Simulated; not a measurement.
Problem. Charge is removed step by step from the 4f level of Tm3+, starting from [Xe] 4f12. Calculated with a radial shooting solver on a logarithmic mesh with Libxc functionals: scalar-relativistic Kohn-Sham, LDA (Slater exchange, Perdew-Wang correlation), spin-unpolarised, spherical densities, finite nucleus; Fermi nuclear charge, rms radius 5.2256 fm. At the starting occupation the eigenvalue is -36.100 eV. Estimate the energy to remove one whole electron from this level, the eigenvalue at the end, and how far E(n) bends from a straight line.

Solution. Delta-SCF 46.427 eV; final eigenvalue -57.082 eV; the deviation from the straight line is -2.624 eV at 0.5 electron removed, the largest on the grid computed. Slater's transition state (half an electron removed) gives 46.283 eV. Integrating minus the eigenvalue over the occupation (Janak's theorem) gives 46.385 eV. In this scalar-relativistic scheme the density is built from large components alone, so the theorem holds only approximately. The mean slope of the eigenvalue, de/dn, is 21.0 eV per electron. Ionisation energy of Tm3+ in the NIST Atomic Spectra Database: 42.41 eV (semi-empirical).

Beside tabulated values, note that spin-unpolarised runs miss the spin-polarisation part of the exchange energy of open shells.

Run times: 11 timed runs behind this took 0.13 to 0.14 s of wall time each (median 0.14 s), on one thread (processor not recorded).
